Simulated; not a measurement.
## Abstraction of H: Si3H8O + C2H3F2Si → Si3H7O + C2H4F2Si

Species: Si3H8O `[SiH3]O[SiH2][SiH3]`, singlet; C2H3F2Si `[H]/[C]=C\[SiH](F)F`, doublet; Si3H7O `[SiH3]O[SiH][SiH3]`, doublet; C2H4F2Si `C=C[SiH](F)F`, singlet. A radical takes H: the energy is the difference in strength between the Si–H bond broken and the C–H bond made.

Shapes, held fixed at every level: PBE0-D4/def2-TZVP. Flexible molecules stand in one conformer, not always the lowest. Programs: an electronic-structure code. Electronic energies: no zero-point or thermal term.

**Question.** Estimate ΔE of this reaction.

**Answer.** B2PLYP/def2-TZVPP gives ΔE = -89.1 kJ/mol; the levels span -105.6 to -57.9. The median of the levels is -88.0. No measured value is set beside it here. Spin contamination: C2H3F2Si (⟨S²⟩ up to 0.92). Open shells run unrestricted. Core time is wall time times threads, on shared x86 and Arm servers, and rough.

```json
{"level": "HF/def2-TZVPP", "kind": "Hartree–Fock", "ΔE (kJ/mol)": "-57.9", "core time (sum over the molecules)": "–"}
{"level": "SPW92/def2-TZVPP", "kind": "LDA", "ΔE (kJ/mol)": "-105.6", "core time (sum over the molecules)": "17 s"}
{"level": "B3LYP-D4/def2-TZVPP", "kind": "global hybrid", "ΔE (kJ/mol)": "-90.3", "core time (sum over the molecules)": "60 s"}
{"level": "BHLYP-D4/def2-TZVPP", "kind": "global hybrid", "ΔE (kJ/mol)": "-84.2", "core time (sum over the molecules)": "49 s"}
{"level": "PBE0-D4/def2-TZVPP", "kind": "global hybrid", "ΔE (kJ/mol)": "-94.1", "core time (sum over the molecules)": "44 s"}
{"level": "r2SCAN0-D4/def2-TZVPP", "kind": "global hybrid", "ΔE (kJ/mol)": "-84.6", "core time (sum over the molecules)": "72 s"}
{"level": "wB97M-V/def2-TZVPP", "kind": "range-separated hybrid", "ΔE (kJ/mol)": "-87.0", "core time (sum over the molecules)": "2.4 min"}
{"level": "B2PLYP/def2-TZVPP", "kind": "double hybrid", "ΔE (kJ/mol)": "-89.1", "core time (sum over the molecules)": "69 s"}
```

Time and hardware: 35 timed runs behind this (inputs of 8 to 12 atoms) needed 0.7 s to 14 min of wall time each (median 5.5 s), on 2 to 4 threads of AMD EPYC 7B13 (where recorded). For example: PBE0-D4/def2-TZVPP single point (4 runs, 8 to 12 atoms), 1.7 to 5.5 s each; PBE0-D4/def2-TZVP vibrational analysis (3 runs, 8 to 11 atoms), 59 s to 3.5 min each. Launch command of the longest: `dft run in.yaml --threads 4 --pin off --events-out ev --progress --plain --max-ram 10444MiB`. The times give a sense of scale, and aren't a controlled comparison. Some hosts were shared with other jobs. The program was a development build.
